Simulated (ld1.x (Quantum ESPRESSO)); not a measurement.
Cutoff test, polonium (Po), TM

```json
{
 "Element": "Po",
 "Generator": "ld1.x (Quantum ESPRESSO) 7.5",
 "Type": "norm-conserving Troullier–Martins (Kleinman–Bylander form)",
 "Functional": "PBE",
 "Relativity": "scalar-relativistic",
 "Frozen core": "[Xe] 4f14 5d10",
 "Valence charge": "6",
 "Reference configuration": "6s2 6p3 (charge +1)",
 "Partial waves": "6s (bound): rc 1.35 bohr; 6p (bound): rc 2.45 bohr",
 "Local potential": "all-electron potential smoothed inside 1.10 bohr (lloc = -1)",
 "Core correction": "none"
}
```

The pseudo-atom Hamiltonian at the reference potential is diagonalised in spherical Bessel functions j_l(qr) that vanish at 20 bohr, with q² up to the cutoff. All-electron valence levels (Ry): 6s -1.8361, 6p -0.9533.

How do the lowest levels (Ry) of each channel move with the cutoff, and are there ghosts?

```json
{"cutoff (Ry)": "8", "s #1": "-2.1903", "s #2": "-0.4108", "s #3": "-0.1308", "p #1": "-0.9470", "p #2": "-0.2258", "d #1": "-1.0094", "f #1": "-0.0618", "f #2": "0.0252", "Σ f·Δε (mRy)": "727.2"}
{"cutoff (Ry)": "15", "s #1": "-3.3867", "s #2": "-0.5798", "s #3": "-0.1719", "p #1": "-1.1732", "p #2": "-0.9464", "d #1": "-2.0983", "f #1": "-0.0623", "f #2": "0.0235", "Σ f·Δε (mRy)": "2533.1"}
{"cutoff (Ry)": "21", "s #1": "-6.8818", "s #2": "-1.3369", "s #3": "-0.3311", "p #1": "-4.5268", "p #2": "-0.9520", "d #1": "-3.2745", "f #1": "-0.0626", "f #2": "0.0226", "Σ f·Δε (mRy)": "1001.9"}
{"cutoff (Ry)": "30", "s #1": "-10.9990", "s #2": "-1.7007", "s #3": "-0.3733", "p #1": "-8.9348", "p #2": "-0.9532", "d #1": "-4.4493", "f #1": "-0.0630", "f #2": "0.0213", "Σ f·Δε (mRy)": "270.9"}
{"cutoff (Ry)": "45", "s #1": "-14.5975", "s #2": "-1.8200", "s #3": "-0.3829", "p #1": "-12.2713", "p #2": "-0.9533", "d #1": "-5.8862", "f #1": "-0.0635", "f #2": "0.0194", "Σ f·Δε (mRy)": "32.2"}
{"cutoff (Ry)": "60", "s #1": "-15.5663", "s #2": "-1.8244", "s #3": "-0.3838", "p #1": "-13.4578", "p #2": "-0.9533", "d #1": "-6.5660", "f #1": "-0.0639", "f #2": "0.0183", "Σ f·Δε (mRy)": "23.3"}
{"cutoff (Ry)": "80", "s #1": "-15.8833", "s #2": "-1.8245", "s #3": "-0.3872", "p #1": "-14.1050", "p #2": "-0.9533", "d #1": "-6.8535", "f #1": "-0.0641", "f #2": "0.0175", "Σ f·Δε (mRy)": "23.1"}
{"cutoff (Ry)": "100", "s #1": "-16.0403", "s #2": "-1.8275", "s #3": "-0.3879", "p #1": "-14.2651", "p #2": "-0.9533", "d #1": "-6.9470", "f #1": "-0.0641", "f #2": "0.0173", "Σ f·Δε (mRy)": "17.1"}
{"cutoff (Ry)": "140", "s #1": "-16.1252", "s #2": "-1.8340", "s #3": "-0.3882", "p #1": "-14.3110", "p #2": "-0.9533", "d #1": "-6.9751", "f #1": "-0.0642", "f #2": "0.0172", "Σ f·Δε (mRy)": "4.1"}
{"cutoff (Ry)": "200", "s #1": "-16.1277", "s #2": "-1.8357", "s #3": "-0.3892", "p #1": "-14.3145", "p #2": "-0.9533", "d #1": "-6.9768", "f #1": "-0.0642", "f #2": "0.0172", "Σ f·Δε (mRy)": "0.7"}
{"cutoff (Ry)": "260", "s #1": "-16.1281", "s #2": "-1.8359", "s #3": "-0.3893", "p #1": "-14.3146", "p #2": "-0.9533", "d #1": "-6.9768", "f #1": "-0.0642", "f #2": "0.0172", "Σ f·Δε (mRy)": "0.3"}
{"cutoff (Ry)": "400", "s #1": "-16.1286", "s #2": "-1.8361", "s #3": "-0.3893", "p #1": "-14.3146", "p #2": "-0.9533", "d #1": "-6.9768", "f #1": "-0.0642", "f #2": "0.0172", "Σ f·Δε (mRy)": "0.0"}
```

Result: ghost states, extra bound levels that the all-electron valence spectrum of the same l lacks: s at -219.4 eV, p at -194.8 eV, d at -94.9 eV, d at -5.7 eV (a true bound ghost makes a file unfit for plane-wave use); 10 mRy is reached at 120 Ry and 1 mRy at 200 Ry.

The calculation behind this took 1.9 s of wall time on one thread (processor not recorded).
